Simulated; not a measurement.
Reactions of diethylamine, C₄H₁₁N.

Calculated with an electronic-structure code (gas phase, PBE0-D4/def2-TZVP geometries, no zero-point term in ΔE). CCSD(T)/CBS is the MP2 limit (def2-TZVPP, def2-QZVPP) plus CCSD(T) − MP2 in def2-TZVPP, frozen cores. This one scheme is used for every species. DFT in def2-TZVPP. def2 core potentials past Kr. For Ga, Ge, Se, Zr outer-core shells are correlated without core-valence functions, which leaves a few kJ/mol of doubt a bond. Scalar relativity is left out up to krypton. One conformer a species, not always the lowest.

```tsv
reaction	r2SCAN-D4 (kJ/mol)	B2PLYP (kJ/mol)
`CCNCC` → `CC(C)(C)N`	-46	-41
`CCNCC` + `C[S][AlH2]` → `CCC[S][AlH2]` + `CCN`	-28	-28
`CCNCC` → `CCCCN`	-19	-19
`CCNCC` + `[GaH2][SeH]` → `C[CH2][GaH][SeH]` + `CCN`	-48	-49
`CCNCC` + `BN[SiH2]F` → `BN(C)[SiH2]F` + `CCNC`	37	36
`CCNCC` + `[NH2][GeH3]` → `CC[NH][GeH3]` + `CCN`	8	7
`CCNCC` → `CCC(C)N`	-33	-30
`CCNCC` + H₂ → `CCNC` + CH₄	-67	-73
`CCNCC` + `C#[C][Zr]([OH])([OH])[F]` → `C#[C][Zr]([OH])([F])[O]C` + `CCNC`	44	39
`CCNCC` + CH₃SH → `CSC` + `CCNC`	3	3
```

Give the CCSD(T)/CBS values in the same order. (Best estimate.)

The calculation gave: -50, -31, -22, -55, 37, 7, -35, -65, 48, 6 kJ/mol.

Largest T1 diagnostic: 0.017, for `C#[C][Zr]([OH])([OH])[F]`.

Wall times of runs on species here: PBE0-D4/def2-TZVP vibrational analysis (16 runs), 0.15 s to 5.1 min each. They ran on 2 to 4 threads of various AMD EPYC, Arm Neoverse and Intel Xeon processors (where recorded), plus one NVIDIA H100 GPU for 2 of the runs. Some shared hosts and GPUs; development build.
